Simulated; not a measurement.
Results of a calculation; reference values are marked as such.
Species: S3+. Configuration: [Ne] 3s2 3p1.

Code: a radial shooting solver on a logarithmic mesh with Libxc functionals. Model: scalar-relativistic Kohn-Sham, PBE, spin-polarised, spherical densities, finite nucleus; open shells are filled with parallel spins first; Fermi nuclear charge, rms radius 3.2611 fm.

Energy parts (eV):
part                      energy
total                 -10790.896
kinetic                10834.413
electron-nucleus      -25206.539
Hartree                 4244.354
exchange-correlation    -663.124

Orbitals (lengths in bohr, moments of r in powers of bohr; r(max) is where P^2 peaks):
orbital  occ.  eigenvalue (eV)      <r^4>      <r>   r(max)
1s up       1        -2449.176  0.0004123  0.09687  0.06329
1s down     1        -2448.981  0.0004122  0.09687  0.06329
2s up       1        -253.4351     0.1339   0.4779   0.3878
2s down     1        -253.2308     0.1334   0.4778   0.3879
2p up       3        -198.4206     0.1268   0.4409   0.3251
2p down     3        -198.1435     0.1262   0.4408   0.3253
3s up       1         -52.9850      10.76    1.519    1.342
3s down     1         -51.2979      10.96    1.521    1.336
3p up       1         -40.9924      16.27    1.658    1.442
3p down     0         -39.3487      16.92    1.668    1.439
3d up       0         -24.6532      38.47    1.984    1.624
3d down     0         -23.2367      42.33    2.022    1.638
4s up       0         -19.4108      254.9    3.455    3.288

The highest occupied level is 3p up at -40.992 eV. The electron density at the nucleus is 2962 e/bohr^3 (large components only). Spin moment in Bohr magnetons: 1. The density falls to 0.001 e/bohr^3 at r = 3.10 bohr. For comparison, the ionisation energy in NIST's Atomic Spectra Database is 47.22 eV (semi-empirical). In exact Kohn-Sham theory the highest level is minus the ionisation energy, but local and semilocal functionals leave it too shallow, through self-interaction and a potential that decays too fast; potentials with the right tail come closer. The spin density at the nucleus is -0.2066 e/bohr^3 (1s -0.1415, 2s 0.0508, 3s -0.1159).

The calculation behind this took 0.12 s of wall time on one thread (processor not recorded).
